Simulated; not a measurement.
H7Si3, charge +1, singlet, geometry from GFN2-xTB (a state made from the parent by changing its charge). Base run: B3LYP/def2-SVP run with an electronic-structure code.

The input:
Input:
```yaml
crystal:
  periodic: [false, false, false]
  atoms:
    - {symbol: Si, position_ang: [1.99021143, 0.48810223, -0.27569413]}
    - {symbol: Si, position_ang: [0.02973324, -0.83196335, -0.18771791]}
    - {symbol: Si, position_ang: [-1.95702212, 0.31208490, 0.45284327]}
    - {symbol: H, position_ang: [3.42755488, 0.24164392, -0.08415758]}
    - {symbol: H, position_ang: [2.00307832, 1.91755025, -0.60949375]}
    - {symbol: H, position_ang: [0.09035199, -1.37894484, -1.55796462]}
    - {symbol: H, position_ang: [0.50634798, -1.92392707, 0.68489403]}
    - {symbol: H, position_ang: [-3.04730110, -0.65603819, 0.44410341]}
    - {symbol: H, position_ang: [-2.15722693, 1.38834973, -0.51630882]}
    - {symbol: H, position_ang: [-1.70372071, 0.85623309, 1.78689012]}
basis:
  gaussian:
    orbitals: def2-SVP
hamiltonian:
  xc: b3lyp
total_charge: 1
```

Each row names what was changed in the base input (with any setting that the change needs).

```
change               basis functions      E (Eh)
-------------------  ---------------  ----------
base                              89  -872.13383
basis = 3-21G                     53  -867.77070
basis = def2-SV(P)                68  -872.12081
basis = pcseg-1                   89  -872.38231
basis = pc-1                      89  -872.41632
basis = cc-pV(D+d)Z              104  -872.41611
basis = 6-311G**                 123  -872.43860
basis = 6-311++G**               ___         ___
basis = aug-pcseg-1              144  -872.38474
basis = def2-TZVP                ___         ___
basis = cc-pVTZ                  ___         ___
basis = cc-pV(T+d)Z              215  -872.45769
basis = def2-TZVPP               ___         ___
```

Fill in the missing entries.


- basis = 6-311++G**, basis functions: 142
- basis = 6-311++G**, E (Eh): -872.43913
- basis = def2-TZVP, basis functions: 153
- basis = def2-TZVP, E (Eh): -872.44395
- basis = cc-pVTZ, basis functions: 200
- basis = cc-pVTZ, E (Eh): -872.45122
- basis = def2-TZVPP, basis functions: 224
- basis = def2-TZVPP, E (Eh): -872.44556

Totals compare only among sets that treat the same electrons; sets with core potentials leave the core out.
